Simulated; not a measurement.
## Molecular dynamics of Cl2F2GaH3

Input:

```yaml
crystal:
  periodic: [false, false, false]
  atoms:
    - { symbol: Ga, position_ang: [-0.12208, -0.900069, 0.38507] }
    - { symbol: H, position_ang: [-1.122514, 0.508274, 0.393082] }
    - { symbol: Cl, position_ang: [-1.154281, -2.473088, -0.651391] }
    - { symbol: Cl, position_ang: [0.798278, -1.125805, 2.313452] }
    - { symbol: H, position_ang: [0.82057, 0.995759, -0.863279] }
    - { symbol: F, position_ang: [1.188703, -0.131338, -0.808567] }
    - { symbol: H, position_ang: [-0.586185, 1.218635, -0.080812] }
    - { symbol: F, position_ang: [0.177309, 1.907431, -0.687656] }
basis:
  gaussian: { orbitals: def2-SVP }
hamiltonian:
  xc: pbe
md:
  timestep: 0.5
  n_steps: 200
  ensemble: nve
  temperature: 100.0
  initial_velocities: maxwell_boltzmann
  seed: 4283
```

Command:

```bash
$ dft run input.yaml --threads 2 --pin off --max-ram 3072MiB --backend cpu --events-out ev --progress --plain --runs-dir out
```

It starts at the highest image of a converged band. Of that band: The profile has 2 maxima (images 1, 5) with wells between them (image 4): this band takes more than one step, which may be the mechanism or a detour left from its start path. A vibrational analysis at the climbing image gives one clearly imaginary mode, 664i cm⁻¹: a first-order saddle point.

Output, in part (one step line in 7, the closing report, with atoms numbered from 0):

```
md step     0: t =     0.00 fs  T =   100.0 K  F+E_penalty+E_count = -82866.92655183 eV  E_kin = 0.077556 eV  conserved = -82866.84899583 eV  (27 SCF iters)
md step     7: t =     3.50 fs  T =    67.1 K  F+E_penalty+E_count = -82866.90093479 eV  E_kin = 0.052054 eV  conserved = -82866.84888098 eV  (32 SCF iters)
md step    14: t =     7.00 fs  T =    48.2 K  F+E_penalty+E_count = -82866.88620542 eV  E_kin = 0.037357 eV  conserved = -82866.84884799 eV  (23 SCF iters)
md step    21: t =    10.50 fs  T =    70.1 K  F+E_penalty+E_count = -82866.90335188 eV  E_kin = 0.054388 eV  conserved = -82866.84896355 eV  (32 SCF iters)
md step    28: t =    14.00 fs  T =    51.5 K  F+E_penalty+E_count = -82866.88888327 eV  E_kin = 0.039980 eV  conserved = -82866.84890376 eV  (33 SCF iters)
md step    35: t =    17.50 fs  T =    34.6 K  F+E_penalty+E_count = -82866.87572138 eV  E_kin = 0.026865 eV  conserved = -82866.84885588 eV  (32 SCF iters)
md step    42: t =    21.00 fs  T =    55.1 K  F+E_penalty+E_count = -82866.89168774 eV  E_kin = 0.042737 eV  conserved = -82866.84895027 eV  (31 SCF iters)
md step    49: t =    24.50 fs  T =    45.0 K  F+E_penalty+E_count = -82866.88379032 eV  E_kin = 0.034885 eV  conserved = -82866.84890541 eV  (33 SCF iters)
md step    56: t =    28.00 fs  T =    38.0 K  F+E_penalty+E_count = -82866.87832437 eV  E_kin = 0.029484 eV  conserved = -82866.84884081 eV  (23 SCF iters)
md step    63: t =    31.50 fs  T =    76.6 K  F+E_penalty+E_count = -82866.90839423 eV  E_kin = 0.059435 eV  conserved = -82866.84895952 eV  (31 SCF iters)
md step    70: t =    35.00 fs  T =    77.5 K  F+E_penalty+E_count = -82866.90903843 eV  E_kin = 0.060113 eV  conserved = -82866.84892584 eV  (31 SCF iters)
md step    77: t =    38.50 fs  T =    64.6 K  F+E_penalty+E_count = -82866.89895827 eV  E_kin = 0.050111 eV  conserved = -82866.84884746 eV  (32 SCF iters)
md step    84: t =    42.00 fs  T =    95.1 K  F+E_penalty+E_count = -82866.92273933 eV  E_kin = 0.073789 eV  conserved = -82866.84895056 eV  (31 SCF iters)
md step    91: t =    45.50 fs  T =   113.7 K  F+E_penalty+E_count = -82866.93710604 eV  E_kin = 0.088178 eV  conserved = -82866.84892809 eV  (30 SCF iters)
md step    98: t =    49.00 fs  T =   121.7 K  F+E_penalty+E_count = -82866.94336939 eV  E_kin = 0.094414 eV  conserved = -82866.84895504 eV  (29 SCF iters)
md step   105: t =    52.50 fs  T =   120.2 K  F+E_penalty+E_count = -82866.94213426 eV  E_kin = 0.093247 eV  conserved = -82866.84888719 eV  (30 SCF iters)
md step   112: t =    56.00 fs  T =   148.1 K  F+E_penalty+E_count = -82866.96381639 eV  E_kin = 0.114891 eV  conserved = -82866.84892581 eV  (28 SCF iters)
md step   119: t =    59.50 fs  T =   177.0 K  F+E_penalty+E_count = -82866.98628651 eV  E_kin = 0.137270 eV  conserved = -82866.84901698 eV  (31 SCF iters)
md step   126: t =    63.00 fs  T =   159.9 K  F+E_penalty+E_count = -82866.97288902 eV  E_kin = 0.124019 eV  conserved = -82866.84886985 eV  (30 SCF iters)
md step   133: t =    66.50 fs  T =   166.7 K  F+E_penalty+E_count = -82866.97824298 eV  E_kin = 0.129323 eV  conserved = -82866.84891997 eV  (31 SCF iters)
md step   140: t =    70.00 fs  T =   186.1 K  F+E_penalty+E_count = -82866.99326974 eV  E_kin = 0.144304 eV  conserved = -82866.84896531 eV  (30 SCF iters)
md step   147: t =    73.50 fs  T =   164.3 K  F+E_penalty+E_count = -82866.97627284 eV  E_kin = 0.127400 eV  conserved = -82866.84887263 eV  (29 SCF iters)
md step   154: t =    77.00 fs  T =   148.9 K  F+E_penalty+E_count = -82866.96441258 eV  E_kin = 0.115447 eV  conserved = -82866.84896587 eV  (29 SCF iters)
md step   161: t =    80.50 fs  T =   150.7 K  F+E_penalty+E_count = -82866.96575648 eV  E_kin = 0.116848 eV  conserved = -82866.84890854 eV  (29 SCF iters)
md step   168: t =    84.00 fs  T =   153.0 K  F+E_penalty+E_count = -82866.96750301 eV  E_kin = 0.118641 eV  conserved = -82866.84886227 eV  (26 SCF iters)
md step   175: t =    87.50 fs  T =   156.4 K  F+E_penalty+E_count = -82866.97031569 eV  E_kin = 0.121287 eV  conserved = -82866.84902869 eV  (31 SCF iters)
md step   182: t =    91.00 fs  T =   130.1 K  F+E_penalty+E_count = -82866.94979196 eV  E_kin = 0.100902 eV  conserved = -82866.84889025 eV  (30 SCF iters)
md step   189: t =    94.50 fs  T =   120.4 K  F+E_penalty+E_count = -82866.94220639 eV  E_kin = 0.093384 eV  conserved = -82866.84882276 eV  (30 SCF iters)
md step   196: t =    98.00 fs  T =   163.6 K  F+E_penalty+E_count = -82866.97588827 eV  E_kin = 0.126853 eV  conserved = -82866.84903486 eV  (29 SCF iters)
md step   200: t =   100.00 fs  T =   173.6 K  F+E_penalty+E_count = -82866.98360007 eV  E_kin = 0.134671 eV  conserved = -82866.84892869 eV  (25 SCF iters)
Total energy: -82866.98363699 eV, -3045.3054794003 hartree
Atom 0 at    -0.263826    -0.898099     0.504072 Å, force    -0.112918     0.170471    -0.799445 eV/Å
Atom 1 at    -1.114910     0.468808     0.431836 Å, force     0.098076    -0.033195     0.003023 eV/Å
Atom 2 at    -1.086985    -2.488994    -0.729262 Å, force     0.189237     0.147907     0.231411 eV/Å
Atom 3 at     0.894646    -1.174290     2.265552 Å, force     0.211958    -0.174716     0.347518 eV/Å
Atom 4 at     1.084004     0.795369    -0.939001 Å, force     0.206686    -0.622061    -0.036330 eV/Å
Atom 5 at     1.400817    -0.150575    -0.837160 Å, force    -0.738507     0.758629     0.238057 eV/Å
Atom 6 at    -0.459678     1.575883    -0.265770 Å, force    -0.208536    -0.113457     0.092061 eV/Å
Atom 7 at     0.158913     2.033362    -0.849335 Å, force     0.354004    -0.133578    -0.076296 eV/Å
Dipole moment:    -0.105653     0.465250    -0.045902 e Å
```

All steps were run. The conserved energy stayed within 0.027 meV per atom of its start (net change 0.0084 meV per atom), so the integration is sound. The kinetic energy rose, since the run started high on the potential surface and went downhill. It ends in pieces (Cl2GaH + FH + FH), so much of that is their flight and rotation, not heat. A run of 0.1 ps of so small a system gives no equilibrium averages. The orbitals stay closed-shell, which can raise the energy where a bond breaks towards radicals; this wasn't checked here.

Between its relaxed ends the band would form Ga1–F8, H2–H7, H5–F8 and break Ga1–H2, H5–F6, H7–F8. These pairs go: Ga1–F8 3.02 → 3.26 Å, H2–H7 1.01 → 1.46 Å, H5–F8 1.13 → 1.55 Å, Ga1–H2 1.73 → 1.61 Å, H5–F6 1.19 → 1.00 Å, H7–F8 1.19 → 0.97 Å. In the last frame they stand as before the step (other bonds may differ from the relaxed reactants and products). Also parted: Ga1–F6 1.93 → 2.26 Å. It ends as Cl2GaH + FH + FH. Pairs count as bonded within 1.25 times the sum of covalent radii (0.12 Å more for H–H).

Last frame:

```xyz
8
Properties=species:S:1:pos:R:3
Ga -0.264 -0.898 0.504
H -1.115 0.469 0.432
Cl -1.087 -2.489 -0.729
Cl 0.895 -1.174 2.266
H 1.084 0.795 -0.939
F 1.401 -0.151 -0.837
H -0.460 1.576 -0.266
F 0.159 2.033 -0.849
```

The run took 6.3 min on 2 threads of Intel(R) Xeon(R) Platinum 8375C CPU @ 2.90GHz (Ice Lake) (shared host), peak memory 0.18 GiB.
